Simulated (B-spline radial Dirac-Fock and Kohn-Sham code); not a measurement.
# Relativistic shifts of the levels of Cf⁴⁺

System: Cf⁴⁺, configuration [Rn] 5f8.

Both columns are ΔSCF binding energies of the configuration average from a B-spline atomic structure program: non-relativistic Hartree-Fock with a point nucleus, and Dirac-Fock with a finite nucleus and the Coulomb interaction alone, averaged over the two j levels with weights 2j+1.

```
shell  Hartree-Fock (eV)  Dirac-Fock (eV)  shift (eV)  shift (%)
   1s           115237.4         135911.9   +20674.51     +17.94
   2s            20430.8          26207.8    +5777.01     +28.28
   2p            19784.0          21788.1    +2004.06     +10.13
   3s             5351.0           6853.5    +1502.48     +28.08
   3p             5031.2           5610.9     +579.73     +11.52
   3d             4439.8           4408.8      -31.00      -0.70
   4s             1464.5           1884.4     +419.93     +28.67
   4p             1312.3           1468.4     +156.08     +11.89
   4d             1029.6           1017.5      -12.13      -1.18
   4f              634.3            584.9      -49.45      -7.80
   5s              371.8            479.1     +107.32     +28.87
   5p              308.3            343.0      +34.75     +11.27
   5d              194.7            187.6       -7.11      -3.65
   5f              64.39            54.19      -10.20     -15.84
   6s              88.78            110.2      +21.42     +24.12
   6p              67.45            72.66       +5.21      +7.73
```

Relativity binds 1s, 2s, 2p, 3s, 3p, 4s, 4p, 5s, 5p, 6s, 6p more strongly, among those listed most of all 5s in relative terms, and 3d, 4d, 4f, 5d, 5f more weakly, because the contracted s and p shells screen the nucleus better.

Values without a named source are computed, but for edge energies of neutral atoms, which are taken from tables.
